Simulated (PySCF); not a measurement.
NICS in rings of unrelated molecules.

NICS is the negative of the GIAO shielding at a point without a nucleus: at the ring centre (0) and 1 Å above and below it (1); zz is the component along the ring normal. Level: GIAO PBE0/pcSseg-1 (PySCF, non-relativistic, gas phase) on the GFN2-xTB geometries, one conformer each. Atom numbers follow the mapped SMILES.

**Question.** Order these rings by mean NICS(1)zz, lowest (most negative) first (ppm).
A. ring C2–C3–O4–C5–C6 in `[CH2:1]=[C:2]1[CH2:3][O:4][CH2:5][C:6]1=[CH2:7]`
B. ring C5–O6–C7 in `[CH3:1][O:2][C@@H:3]1[CH2:4][C@@H:5]2[O:6][C@:7]2([F:8])[CH2:9]1`
C. ring C6–C7–C8 in `[F:1][C:2]([F:3])([F:4])[S:5][C:6]1=[CH:7][CH2:8]1`
D. ring C5–N6–C7–N8–C9–N10 in `[CH3:1][C:2]([CH3:3])([CH3:4])[c:5]1[n:6][cH:7][n:8][cH:9][n:10]1`
E. ring C1–C2–N3–N9–N10 in `[cH:1]1[cH:2][n:3]([CH:4]2[CH2:5][CH2:6][CH2:7][CH2:8]2)[n:9][n:10]1`
F. ring C3–C7–C8–C9 in `[CH3:1][O:2][C:3]1([C:4](=[O:5])[F:6])[CH2:7][CH2:8][CH2:9]1`
G. ring C4–C5–C6–C9–C10 in `[CH3:1][O:2]/[CH:3]=[C:4]1\[CH:5]=[C:6]([O:7][CH3:8])[CH:9]=[C:10]1[CH3:11]`

**Answer.** E (-33.5), D (-24.7), B (-20.2), C (-14.5), A (-4.9), G (-3.2), F (1.1).

```json
{"SMILES": "c1cn(C2CCCC2)nn1", "ring": "5-membered ring with 3 N; formal bonds all aromatic", "NICS(0)": "-12.9", "NICS(1)": "-13.3", "NICS(1)zz": "-33.5", "HOMA": "0.95", "rms pucker (Å)": "0.00", "ring atoms with four or more neighbours": "0"}
{"SMILES": "CC(C)(C)c1ncncn1", "ring": "6-membered ring with 3 N; formal bonds all aromatic", "NICS(0)": "-4.5", "NICS(1)": "-10.3", "NICS(1)zz": "-24.7", "HOMA": "0.99", "rms pucker (Å)": "0.00", "ring atoms with four or more neighbours": "0"}
{"SMILES": "CO[C@@H]1C[C@@H]2O[C@]2(F)C1", "ring": "3-membered ring with O; formal bonds all single", "NICS(0)": "-44.9", "NICS(1)": "-6.1", "NICS(1)zz": "-20.2", "HOMA": "–", "rms pucker (Å)": "0.00", "ring atoms with four or more neighbours": "2"}
{"SMILES": "FC(F)(F)SC1=CC1", "ring": "3-membered carbocycle; formal bonds 1 double, 2 single", "NICS(0)": "-30.6", "NICS(1)": "-6.7", "NICS(1)zz": "-14.5", "HOMA": "–", "rms pucker (Å)": "0.00", "ring atoms with four or more neighbours": "1"}
{"SMILES": "C=C1COCC1=C", "ring": "5-membered ring with O; formal bonds all single", "NICS(0)": "-3.0", "NICS(1)": "-2.7", "NICS(1)zz": "-4.9", "HOMA": "–", "rms pucker (Å)": "0.10", "ring atoms with four or more neighbours": "2"}
{"SMILES": "CO/C=C1\\C=C(OC)C=C1C", "ring": "5-membered carbocycle; formal bonds 2 double, 3 single", "NICS(0)": "-2.5", "NICS(1)": "-3.9", "NICS(1)zz": "-3.2", "HOMA": "0.15", "rms pucker (Å)": "0.00", "ring atoms with four or more neighbours": "0"}
{"SMILES": "COC1(C(=O)F)CCC1", "ring": "4-membered carbocycle; formal bonds all single", "NICS(0)": "0.4", "NICS(1)": "-0.4", "NICS(1)zz": "1.1", "HOMA": "–", "rms pucker (Å)": "0.06", "ring atoms with four or more neighbours": "4"}
```

NICS(0) gives another order. The isotropic NICS(1) gives another order. HOMA uses Krygowski's 1993 parameters; it is left out where a ring has a four-coordinate atom, a triple bond, no multiple bond or a kind of bond without parameters. NICS(1) and NICS(1)zz are means over the two faces.

Run times: 7 timed runs behind this (PBE0/pcSseg-1 NMR shielding; inputs of 11 to 23 atoms) took 19 s to 2 min of wall time each (median 34 s), on one thread of various Arm Neoverse and Intel Xeon processors (where recorded). Some hosts were shared, so the times are rough.
